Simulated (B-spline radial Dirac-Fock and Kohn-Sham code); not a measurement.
# Elastic and transport cross sections of polonium for electrons

These are calculated numbers from a radial finite-basis atomic code; the model is relativistic (Dirac) partial waves in the static field of the Dirac-Fock atom with Furness-McCarthy exchange, without polarisation or absorption potentials. σ_tr1 and σ_tr2 weight the cross section with 1 − P₁ and 1 − P₂ of cos θ; "backward" is the share scattered beyond 90°.

```csv
energy (eV),σ (a₀²),σ_tr1 (a₀²),σ_tr2 (a₀²),σ/σ_tr1,backward (%)
34000,1.71,0.0294,0.0568,58.0,0.40
42700,1.48,0.0209,0.0415,71.0,0.30
50000,1.35,0.0165,0.0334,81.9,0.25
58400,1.23,0.0130,0.0269,94.2,0.21
66600,1.13,0.0107,0.0224,106,0.18
73300,1.07,0.00922,0.0195,116,0.16
96800,0.905,0.00605,0.0132,150,0.11
100000,0.888,0.00576,0.0126,154,0.11
106000,0.859,0.00527,0.0116,163,0.099
124000,0.785,0.00416,0.00926,189,0.081
127000,0.775,0.00401,0.00895,193,0.079
130000,0.765,0.00387,0.00866,198,0.076
133000,0.755,0.00374,0.00838,202,0.074
200000,?,?,?,?,?
300000,0.509,0.00110,0.00264,461,0.025
```

Question: Fill in the row for 200 keV.

Answer: σ = 0.611 a₀², σ_tr1 = 0.00202 a₀², σ_tr2 = 0.00469 a₀², σ/σ_tr1 = 302, backward 0.043 %. The ratio σ/σ_tr1 is roughly the number of elastic collisions that randomise the direction.
